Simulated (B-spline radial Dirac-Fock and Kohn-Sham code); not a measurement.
## Electron momentum distribution of Fm⁹⁰⁺: Compton profiles

System: Fm⁹⁰⁺ in the configuration [He] 2s2 2p6.

The run's input, task.json:

```json
{"items": [{
  "Z": 100,
  "q": 90,
  "cfg": [[1, 0, 2], [2, 0, 2], [2, 1, 6]],
  "A": 257,
  "rrms": 5.8852,
  "do": ["scatter"],
  "s": [0.0, 0.09, 0.11, 0.13, 0.16, 0.19, 0.24, 0.29, 0.36, 0.43, 0.53, 0.65, 0.8, 0.97, 1.19, 1.46, 1.78, 2.18, 2.66, 3.26, 3.98, 4.87, 5.96],
  "pz": [0, 0.1, 0.15, 0.21, 0.31, 0.46, 0.67, 0.98, 1.4, 2.1, 3.1, 4.5, 6.6, 9.6, 14.0, 21.0, 30.0, 44.0, 65.0, 95.0, 140.0],
  "hv_scatter": [1000, 5000, 8047.8, 10000, 17479.3, 20000, 30000, 200000]
}]}
```

Launch: `python xray_run.py task.json out`

These are calculated numbers from a radial B-spline solver; the model is the impulse approximation on Dirac-Fock orbitals of the configuration average with a finite nucleus. pz is in atomic units of momentum; subshell profiles are per electron, for a selection of subshells; open shells are spread over both j values by their weights.

```
 pz   J total   J 1s1/2   J 2p1/2   J 2p3/2
  0    0.1347   0.00646    0.0109    0.0135
2.1    0.1343   0.00645    0.0109    0.0135
3.1    0.1337   0.00645    0.0109    0.0135
4.5    0.1326   0.00643    0.0109    0.0135
6.6    0.1302   0.00640    0.0109    0.0135
9.6    0.1252   0.00633    0.0109    0.0133
 14    0.1150   0.00620    0.0106    0.0128
 21   0.09409   0.00589   0.00978    0.0112
 30   0.06619   0.00537   0.00791   0.00803
 44   0.03515   0.00443   0.00471   0.00377
 65   0.01487   0.00308   0.00181   0.00100
 95  0.005891   0.00170  0.000482  0.000167
140  0.002066  0.000710  9.86e-05  1.92e-05
```

J(0) = 0.1347. The 2p3/2 subshell gives the largest part, 40 %.

Mean momentum ⟨p⟩ by subshell (a.u.): 1s1/2 132, 2s1/2 47.6, 2p1/2 61.0, 2p3/2 46.5.
